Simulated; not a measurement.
Species: Ra2+. Configuration: [Hg] 6p5 5f1 (not the ground configuration).

All-electron calculation, scalar-relativistic Kohn-Sham, PBEsol, spin-polarised, spherical densities, point nucleus; open shells are filled with parallel spins first (spin-orbit coupling, left out, can overturn this in heavy ions). Program: a radial shooting solver on a logarithmic mesh with Libxc functionals.

Energy parts (eV):
total: -679378.61
kinetic: 786015.80
electron-nucleus: -1708434.45
Hartree: 254732.93
exchange-correlation: -11692.89

Orbitals (lengths in bohr, moments of r in powers of bohr; <r^-3> diverges for s and p1/2):
| orbital | occ. | eigenvalue (eV) | <r^-3> | <r^4> |
|---|---|---|---|---|
| 1s up | 1 | -104222.9 | - | 2.468e-07 |
| 1s down | 1 | -104222.9 | - | 2.468e-07 |
| 2s up | 1 | -19164.44 | - | 0.00003454 |
| 2s down | 1 | -19164.43 | - | 0.00003454 |
| 2p up | 3 | -16143.64 | 39420 | 0.00003025 |
| 2p down | 3 | -16143.62 | 39420 | 0.00003025 |
| 3s up | 1 | -4763.101 | - | 0.001225 |
| 3s down | 1 | -4763.049 | - | 0.001225 |
| 3p up | 3 | -3914.946 | 9397 | 0.001421 |
| 3p down | 3 | -3914.890 | 9397 | 0.001421 |
| 3d up | 5 | -3130.203 | 1084 | 0.001093 |
| 3d down | 5 | -3130.157 | 1084 | 0.001093 |
| 4s up | 1 | -1177.727 | - | 0.02550 |
| 4s down | 1 | -1177.672 | - | 0.02550 |
| 4p up | 3 | -900.3352 | 2409 | 0.03490 |
| 4p down | 3 | -900.2821 | 2409 | 0.03489 |
| 4d up | 5 | -604.7398 | 250.5 | 0.04485 |
| 4d down | 5 | -604.6824 | 250.5 | 0.04484 |
| 4f up | 7 | -285.1609 | 54.33 | 0.05761 |
| 4f down | 7 | -285.0890 | 54.33 | 0.05757 |
| 5s up | 1 | -255.0168 | - | 0.5049 |
| 5s down | 1 | -254.8149 | - | 0.5040 |
| 5p up | 3 | -172.1711 | 527.8 | 0.8478 |
| 5p down | 3 | -171.9118 | 528.6 | 0.8441 |
| 5d up | 5 | -81.9097 | 42.19 | 1.998 |
| 5d down | 5 | -81.4941 | 42.42 | 1.971 |
| 5f up | 1 | -9.0419 | 2.016 | 104.4 |
| 5f down | 0 | -8.0853 | 2.032 | 116.4 |
| 6s up | 1 | -48.2209 | - | 13.99 |
| 6s down | 1 | -47.1267 | - | 13.90 |
| 6p up | 3 | -29.6599 | 77.34 | 33.20 |
| 6p down | 2 | -28.4683 | 77.47 | 33.77 |
| 6d up | 0 | -12.4143 | 3.574 | 195.4 |
| 6d down | 0 | -11.4733 | 3.346 | 211.3 |
| 7s up | 0 | -13.1013 | - | 408.1 |
| 7s down | 0 | -12.4115 | - | 415.0 |

The highest occupied level is 5f up at -9.042 eV. The configuration is held as typed, so some empty levels lie below it. Summed over all electrons, <r^2> = 59.61 bohr^2, which gives a Langevin (diamagnetic) susceptibility term of -47.2 x 10^-6 cm^3/mol. The density falls to 0.001 e/bohr^3 at r = 4.04 bohr. Spin moment in Bohr magnetons: 2.

Run time: the run behind this took 0.65 s (wall time) on one thread (processor not recorded).
